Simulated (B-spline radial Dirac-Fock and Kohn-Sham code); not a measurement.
# Photoemission from Bk at Ag Lα (2984.4 eV), detector at θ = 54.7°, φ = 180°

System: the free berkelium atom, [Rn] 5f9 7s2. Method: Dirac-Hartree-Slater photoionisation with a Latter tail; cross sections with all multipoles, angular parameters from the dipole term and its interference with E2. Computed with a radial B-spline solver. Thresholds are tabulated edges, those marked * orbital energies of the model. For linearly polarised light dσ/dΩ = σ/(4π) [1 + β P₂(cos θ) + (δ + γ cos²θ) sin θ cos φ], with θ from the polarisation vector and φ the angle between the beam and the projection of the electron momentum on the plane normal to the polarisation. The dipole factor is 1 + βP₂ and the non-dipole term is the rest of the bracket. Open shells are filled statistically over j.

Input file task.json (cfg lists n, l and occupation; rrms is the nuclear radius in fm):

```json
{"items": [{
  "Z": 97,
  "q": 0,
  "cfg": [[1, 0, 2], [2, 0, 2], [2, 1, 6], [3, 0, 2], [3, 1, 6], [3, 2, 10], [4, 0, 2], [4, 1, 6], [4, 2, 10], [4, 3, 14], [5, 0, 2], [5, 1, 6], [5, 2, 10], [5, 3, 9], [6, 0, 2], [6, 1, 6], [7, 0, 2]],
  "A": 247,
  "rrms": 5.8153,
  "do": "xps",
  "hv": [60, 106.0, 141.0, 289.0, 400, 420.0, 455.0, 582.0, 600, 625.0, 756.0, 800, 888.0, 894.0, 1070.0, 1220.0, 1230.0, 1960.0, 2984.4, 3020.0, 3690.0, 3980.0, 4000, 4460.0, 5200.0, 6000, 11200.0, 12000, 12100.0, 13400.0],
  "edges": {"K": 131556.0, "L1": 25256.0, "L2": 24371.0, "L3": 19435.0, "M1": 6545.0, "M2": 6138.0, "M3": 4976.0, "M4": 4353.0, "M5": 4127.0, "N1": 1748.0, "N2": 1558.0, "N3": 1249.0, "N4": 955.0, "N5": 898.0, "N6": 511.0, "N7": 495.0, "O1": 399.0, "O2": 326.0, "O3": 237.0, "O4": 130.0, "O5": 117.0}
}]}
```

Command: `python xray2_run.py task.json out`

```
subshell  threshold (eV)  σ (kb)     β      γ       δ  dipole factor  non-dipole term  dσ/dΩ (kb/sr)
      4s          1748.0    11.8  1.54   1.00   0.002          1.001           -0.273          0.683
   4p1/2          1558.0    13.0  1.36   0.76   0.012          1.001           -0.216          0.814
   4p3/2          1249.0    43.9  1.34   0.29   0.004          1.001           -0.082           3.21
   4d3/2           955.0    57.6  1.14  -0.06   0.013          1.001           +0.006           4.62
   4d5/2           898.0    81.5  1.30  -0.07   0.013          1.001           +0.008           6.54
   4f5/2           511.0    51.1  1.07   0.34   0.111          1.001           -0.182           3.33
   4f7/2           495.0    63.6  1.06   0.36   0.111          1.001           -0.190           4.11
      5s           399.0    3.88  1.63   0.66  -0.002          1.001           -0.179          0.254
   5p1/2           326.0    4.15  1.62   0.40  -0.016          1.001           -0.096          0.299
   5p3/2           237.0    11.6  1.52   0.12  -0.007          1.001           -0.027          0.901
   5d3/2           130.0    11.8  1.32  -0.04   0.017          1.001           -0.002          0.935
   5d5/2           117.0    16.3  1.42  -0.02   0.015          1.001           -0.007           1.29
   5f5/2           9.29*    3.33  1.13   0.40   0.103          1.001           -0.193          0.214
   5f7/2           7.65*    4.02  1.11   0.43   0.104          1.001           -0.201          0.256
      6s          58.40*   0.818  1.65   0.59  -0.003          1.001           -0.160         0.0548
   6p1/2          37.02*   0.739  1.65   0.33  -0.017          1.001           -0.077         0.0543
   6p3/2          24.13*    1.75  1.55   0.10  -0.007          1.001           -0.020          0.137
      7s           5.42*  0.0653  1.65   0.59  -0.003          1.001           -0.157        0.00439
```
